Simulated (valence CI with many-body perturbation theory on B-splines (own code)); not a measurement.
## Energy levels of Mt⁷⁷⁺

Level of theory: configuration interaction combined with many-body perturbation theory (CI+MBPT): four valence electrons over a frozen Dirac-Fock core [Ar] 3d10, radial functions for each j: 11 s, 11 p, 10 d, 8 f, 5 g, 2 h, with the one-electron correlation potential Σ1, the two-electron term Σ2, the three-electron term Σ3, Breit, model QED; selected CI, second order for the rest, scaled by the run's own slope (own B-spline code, finite nucleus).

No measured spectrum was set against this ion. As an estimate, large intervals hold to a few tenths of a per cent, small ones and those within an open d or f shell to about a per cent. Among the levels kept, up to 590 cm⁻¹ of a level comes from second order outside the variational space, and about a tenth of that is noise between levels of different J, which matters for small intervals.

Levels 1 to 45 of 172, with energies above the lowest level, (4s^2 4p1/2^2) J=0. "Leading %" is the weight of the configuration and term that name the level; weights of strongly mixed levels are sums over their largest components and can fall short. In the jj column 3d3/2^4 stands for four electrons in 3d with j = 3/2. Lifetimes count E1, E2, E3, M1 and M2 decay at the calculated energies, and are blank where another channel may lead or the interval is too uncertain; long ones can be off by a factor of two.

```csv
No.,Configuration,Term,J,E (eV),Leading %,Lifetime,g,Leading jj
1,4s2 4p2,3P,0,0.0,67,,,4s^2 4p1/2^2 (100 %)
2,4s2 4p2,3P,1,804.9,100,353 ps,1.489,4s^2 4p1/2 4p3/2 (100 %)
3,4s2 4p2,1D,2,811.6,66,1.48 ns,1.154,4s^2 4p1/2 4p3/2 (100 %)
4,4s 4p3,3P°,2,1006.6,49,11.2 ps,1.498,4s 4p1/2^2 4p3/2 (99 %)
5,4s 4p3,1P°,1,1030.3,30,74.1 fs,1.119,4s 4p1/2^2 4p3/2 (94 %)
6,4s2 4p 4d,3F°,2,1087.8,75,14.9 ps,0.750,4s^2 4p1/2 4d3/2 (100 %)
7,4s2 4p 4d,3D°,1,1121.9,48,22.8 fs,0.840,4s^2 4p1/2 4d3/2 (94 %)
8,4s2 4p 4d,3P°,2,1254.4,48,464 fs,1.279,4s^2 4p1/2 4d5/2 (99 %)
9,4s2 4p 4d,3F°,3,1256.8,47,561 fs,1.099,4s^2 4p1/2 4d5/2 (100 %)
10,4s 4p2 4d,3D,1,1291.7,48,5.28 ps,0.471,4s 4p1/2^2 4d3/2 (100 %)
11,4s 4p2 4d,3D,2,1299.1,30,5.09 ps,1.102,4s 4p1/2^2 4d3/2 (99 %)
12,4s 4p2 4d,3D,3,1453.9,38,556 fs,1.326,4s 4p1/2^2 4d5/2 (98 %)
13,4s 4p2 4d,3D,2,1467.8,26,513 fs,1.039,4s 4p1/2^2 4d5/2 (99 %)
14,4s2 4p 4f,3G,3,1551.9,73,722 fs,0.812,4s^2 4p1/2 4f5/2 (100 %)
15,4s2 4p 4f,3F,2,1563.3,45,761 fs,0.880,4s^2 4p1/2 4f5/2 (98 %)
16,4s2 4p 4f,3D,3,1606.9,53,1.25 ps,1.193,4s^2 4p1/2 4f7/2 (99 %)
17,4s2 4p 4f,3G,4,1607.7,42,1.59 ps,1.072,4s^2 4p1/2 4f7/2 (100 %)
18,4s2 4p2,3P,2,1623.2,65,19.4 ps,1.313,4s^2 4p3/2^2 (98 %)
19,4s2 4p2,1S,0,1638.2,67,76.0 ps,,4s^2 4p3/2^2 (99 %)
20,4s 4p2 4f,3F°,2,1756.4,46,563 fs,0.648,4s 4p1/2^2 4f5/2 (99 %)
21,4s 4p2 4f,3F°,3,1759.3,29,684 fs,1.050,4s 4p1/2^2 4f5/2 (98 %)
22,4s 4p3,3D°,2,1801.9,49,185 fs,1.548,4s 4p1/2 4p3/2^2 (98 %)
23,4s 4p2 4f,3F°,4,1808.2,40,1.42 ps,1.244,4s 4p1/2^2 4f7/2 (100 %)
24,4s 4p2 4f,3F°,3,1815.0,24,1.08 ps,1.023,4s 4p1/2^2 4f7/2 (96 %)
25,4s 4p3,3D°,3,1818.9,94,225 fs,1.303,4s 4p1/2 4p3/2^2 (94 %)
26,4s 4p3,3P°,0,1826.9,95,98.0 fs,,4s 4p1/2 4p3/2^2 (95 %)
27,4s 4p3,3P°,1,1841.8,37,54.5 fs,1.302,4s 4p1/2 4p3/2^2 (95 %)
28,4s 4p3,1D°,2,1842.9,71,42.1 fs,1.082,4s 4p1/2 4p3/2^2 (92 %)
29,4s 4p3,3S°,1,1845.7,30,34.0 fs,1.327,4s 4p1/2 4p3/2^2 (99 %)
30,4s2 4p 4d,3D°,2,1921.5,49,25.5 fs,1.049,4s^2 4p3/2 4d3/2 (91 %)
31,4s2 4p 4d,3F°,3,1923.5,51,39.9 fs,1.065,4s^2 4p3/2 4d3/2 (98 %)
32,4s2 4p 4d,3P°,0,1924.9,95,32.1 fs,,4s^2 4p3/2 4d3/2 (95 %)
33,4s2 4p 4d,3P°,1,1925.0,53,30.4 fs,1.081,4s^2 4p3/2 4d3/2 (95 %)
34,4p4,3P,2,2042.8,58,52.8 fs,1.302,4p1/2^2 4p3/2^2 (86 %)
35,4s2 4p 4d,3F°,4,2052.4,99,136 ps,1.237,4s^2 4p3/2 4d5/2 (99 %)
36,4p4,1S,0,2057.3,54,54.3 fs,,4p1/2^2 4p3/2^2 (83 %)
37,4s2 4p 4d,1D°,2,2062.7,44,718 fs,1.212,4s^2 4p3/2 4d5/2 (99 %)
38,4s 4p2 4d,5D,1,2080.2,48,1.56 ps,1.097,4s 4p1/2 4p3/2 4d3/2 (100 %)
39,4s 4p2 4d,5D,0,2080.8,76,338 fs,,4s 4p1/2 4p3/2 4d3/2 (91 %)
40,4s2 4p 4d,3D°,3,2081.1,67,271 fs,1.214,4s^2 4p3/2 4d5/2 (98 %)
41,4s 4p2 4d,5F,2,2081.3,42,221 fs,1.062,4s 4p1/2 4p3/2 4d3/2 (94 %)
42,4s 4p2 4d,5F,3,2086.2,40,983 fs,1.109,4s 4p1/2 4p3/2 4d3/2 (99 %)
43,4s2 4p 4d,1P°,1,2087.5,61,404 fs,1.072,4s^2 4p3/2 4d5/2 (99 %)
44,4s 4p2 4d,3G,4,2101.3,33,5.81 ps,1.135,4s 4p1/2 4p3/2 4d3/2 (98 %)
45,4s 4p2 4d,3F,2,2113.3,61,55.7 fs,0.926,4s 4p1/2 4p3/2 4d3/2 (96 %)
```

The ionisation energy to 4s2 4p 2P°_1/2 of the next ion comes out as 7037.6 eV (NIST: 7030 ± 120 eV (theoretical)). All 172 levels together are meant to be complete up to 2746.8 eV.

Run time: the run behind this needed 2.8 min of wall time on one thread of AMD EPYC 7R43 (Zen 3). The host was shared with other jobs, which can slow a run.
